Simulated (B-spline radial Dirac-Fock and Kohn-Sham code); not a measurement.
Elastic scattering of 30.4 keV electrons by the Hs atom

Method: relativistic (Dirac) partial waves in the static field of the Dirac-Fock atom with Furness-McCarthy exchange, without polarisation or absorption potentials. Computed with a B-spline atomic structure program.

| θ (°) | dσ/dΩ (Å²/sr) | Sherman function |
| --- | --- | --- |
| 5 | 3.33 | 0.000 |
| 10 | 0.413 | 0.002 |
| 15 | 0.121 | 0.006 |
| 20 | 0.0495 | 0.004 |
| 25 | 0.0257 | -0.008 |
| 30 | 0.0152 | -0.028 |
| 35 | 0.00967 | -0.045 |
| 40 | 0.00648 | -0.049 |
| 45 | 0.00451 | -0.033 |
| 50 | 0.00323 | 0.007 |
| 55 | 0.00236 | 0.069 |
| 60 | 0.00177 | 0.147 |
| 65 | 0.00135 | 0.229 |
| 70 | 0.00105 | 0.298 |
| 75 | 0.000833 | 0.338 |
| 80 | 0.000680 | 0.331 |
| 85 | 0.000573 | 0.265 |
| 90 | 0.000502 | 0.140 |
| 95 | 0.000460 | -0.028 |
| 100 | 0.000440 | -0.208 |
| 105 | 0.000438 | -0.370 |
| 110 | 0.000451 | -0.492 |
| 115 | 0.000475 | -0.566 |
| 120 | 0.000508 | -0.597 |
| 125 | 0.000547 | -0.594 |
| 130 | 0.000590 | -0.567 |
| 135 | 0.000634 | -0.524 |
| 140 | 0.000678 | -0.472 |
| 145 | 0.000721 | -0.414 |
| 150 | 0.000761 | -0.355 |
| 155 | 0.000796 | -0.294 |
| 160 | 0.000826 | -0.234 |
| 165 | 0.000850 | -0.175 |
| 170 | 0.000868 | -0.116 |
| 175 | 0.000879 | -0.058 |

The total elastic cross section is 0.614 Å², the first transport cross section 0.0139 Å² and the second, weighted with (3/2) sin²θ, 0.0244 Å². The mean deflection is ⟨1 − cos θ⟩ = 0.0226, and 0.58 % of the collisions scatter beyond 90°.

On this grid of angles the cross section has a minimum near 105°.
